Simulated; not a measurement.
Reaction (ligand exchange at a Zn–S bond): `[ZnH][S][GaH2]` + `N=CO` → `O/C=[N]/[ZnH]` + `[SH][GaH2]`

Isolated molecules relaxed with PBE0-D4/def2-TZVP; ΔE leaves out vibrations. CCSD(T)/CBS is the MP2 limit (def2-TZVPP, def2-QZVPP) plus CCSD(T) − MP2 in def2-TZVPP, frozen cores. This one scheme is used for every species. DFT in def2-TZVPP. B3LYP here is the variant with VWN-RPA as its local correlation; programs differ in this. For Ga outer-core shells are correlated without core-valence functions, which leaves a few kJ/mol of doubt a bond. Scalar relativity is left out up to krypton. Each species was taken in one conformer, which may not be the lowest.

| species | B3LYP-D4 energy (Eh) |
| --- | --- |
| `[ZnH][S][GaH2]` | -4104.43539 |
| `N=CO` | -169.95772 |
| `O/C=[N]/[ZnH]` | -1949.40337 |
| `[SH][GaH2]` | -2324.96117 |

Work out ΔE.

ΔE = (-1949.40337) + (-2324.96117) − (-4104.43539) − (-169.95772) = 0.02857 Eh = +75.0 kJ/mol. CCSD(T)/CBS gives +83.6 kJ/mol.

Largest T1 diagnostic among the species: 0.017.

From BLYP to BHLYP (50 % exact exchange), in def2-TZVPP and without D4, ΔE moves by +13.7 kJ/mol. At CCSD(T), def2-SVP lies −5.7 kJ/mol from the extrapolated value and def2-TZVPP −7.3 kJ/mol. Leaving LDA and LC-ωPBE aside and taking each functional with its dispersion term where it has one, the values, not all of them listed here, spread over 16.7 kJ/mol, from BLYP-D4 to r2SCAN0-D4.

Wall times of runs on species here (5 to 7 atoms): CCSD(T)/def2-SVP single point (2 runs), 0.55 to 0.85 s each on 2 threads; PBE0-D4/def2-TZVPP single point (4 runs), 0.85 to 2 s each on 2 to 4 threads; CCSD(T)/def2-TZVPP single point (2 runs), 8 to 10 s each on 2 threads; CCSD(T)/def2-QZVPP single point, 9.2 min on 2 threads. They ran on Arm Neoverse V2 or Intel Xeon 6975P-C (where recorded). Some hosts were shared, and the program was a development build.
